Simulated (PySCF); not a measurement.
15N chemical shifts

No solvent model, averaged over atoms made equivalent by symmetry, fast rotation or ring inversion, non-relativistic Hamiltonian, one computed conformer. Geometry: GFN2-xTB; NMR shieldings at PBE0/pcSseg-1/GIAO; PySCF 2.14.0 with density-fitted response routines.

Shieldings were converted by a linear fit to measured shifts: 15N: δ = -148.07 − 0.921σ (rms 6.3 ppm, 71 shifts vs CH3NO2, solution or neat liquid). A few per cent of atoms miss by over 2 rms, more outside the fitted compound classes.

**Question.** Give the 15N shifts of `C#CCC(=O)N(C)C`, `CN(C=O)[C@H]1[C@@H]2C[C@@H]21`.

**Answer.** 
| compound | environment | δ (ppm) |
| --- | --- | --- |
| C#CCC(=O)N(C)C | amide-type nitrogen | -283.7 |
| CN(C=O)[C@H]1[C@@H]2C[C@@H]21 | amide-type nitrogen | -267.2 |

**Question.** Order these by 15N shift, lowest first.
A. CC(=O)N1CC=CC1
B. CC(C)(C)N
C. CC[C@](C)(C#N)C=O

**Answer.** B (-326.7 ppm, amine nitrogen), A (-271.5 ppm, amide-type nitrogen), C (-112.2 ppm, nitrile nitrogen).

Run times: 5 timed runs behind this (PBE0/pcSseg-1 NMR shielding; inputs of 16 to 17 atoms) took 24 to 86 s of wall time each (median 33 s), on one thread of various AMD EPYC and Arm Neoverse processors (where recorded). Some hosts were shared with other jobs, which can slow a run.
